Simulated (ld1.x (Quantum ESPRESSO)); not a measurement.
## LDA (PZ) TM dataset for chromium (Cr), scalar-relativistic all-electron reference.

| Property | Result |
| --- | --- |
| Element | chromium (Cr) |
| Generator | ld1.x (Quantum ESPRESSO) 7.5 |
| Type | norm-conserving Troullier–Martins (Kleinman–Bylander form) |
| Functional | LDA (PZ) |
| Relativity | scalar-relativistic |
| Frozen core | [Ne] |
| Valence charge | 14 |
| Reference configuration | 3s2 3p6 3d4 4s2 4p0 |
| Partial waves | 3p (bound): rc 0.80 bohr; 3d (bound): rc 1.15 bohr; 3s (bound): rc 0.80 bohr |
| Local potential | the s channel |
| Core correction | none |

Occupied shells without a wave of their own: 4s. They enter only through the test configuration that unscreens the potential.

Problem. Does the generator finish with these settings?

Solution. Yes, a potential is produced.

Problem. Estimate the cutoffs (Ry, on a coarse ladder) from which the occupation-weighted sum of valence levels, in a spherical-Bessel basis at the reference potential, stays within 10 and 1 mRy of its value at 400 Ry.

Solution. 180 Ry and 300 Ry.

Problem. What does a ghost test show?

Solution. No extra level below or beside the all-electron valence levels (p, d, s, f tested).

Problem. Which valence shell sets the plane-wave cutoff?

Solution. 3s: its level needs 200 Ry to come within 1 mRy, against 160 Ry for 3d.

Problem. Tests: 3s2 3p6 3d5 4s1 4p0; 3s2 3p6 3d5 4s0 4p0; 3s2 3p6 3d4 4s0 4p0; 3s2 3p6 3d5 4s0.5 4p0; 3s2 3p6 3d5.5 4s0.5 4p0; 3s2 3p6 3d2 4s0 4p0; 3s2 3p6 3d3 4s0 4p0. Which has the largest error in its energy relative to the reference configuration, and how large is it?

Solution. 3s2 3p6 3d2 4s0 4p0, with -238 meV (all-electron minus pseudo) on +103.20 eV.

Cost: the run behind this took 1.3 s (wall time) on one thread (processor not recorded).
